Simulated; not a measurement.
Someone proposes this structure and relaxes it. YCl3, multiplicity 1.

```xyz
4

Y     -0.0028    -0.0103     0.0098
Cl     2.3670    -0.4063    -0.6566
Cl    -0.9133    -0.9805     2.0954
Cl    -1.4510     1.3971    -1.4487
```
Charge 0, spin multiplicity 1.

Task: Where does a relaxation with PBE/def2-TZVP with def2 ECPs, unrestricted take it?

Result: After 4 energy evaluations the energy has fallen by 0.82 kcal/mol and the intended bonds are there, in a shape that is trigonal planar. The end point (D3h): minimum.

Final distances Y1–Cl2 2.444 Å, Y1–Cl3 2.444 Å, Y1–Cl4 2.444 Å; angles at Y1 120, 120, 120°.

No other multiplicity that converged ends lower. At the end point <S²> = 0.00. Spin–orbit coupling is left out, which matters for heavy atoms. Bonds are judged by distance (1.2 times the sum of covalent radii, 1.32 for bridging hydrogen, 1.5 where pieces are held stiffly; atoms across a flat four-ring of two O, N, S or halogen bridges, and doubly bridged s-block atoms, are not joined).
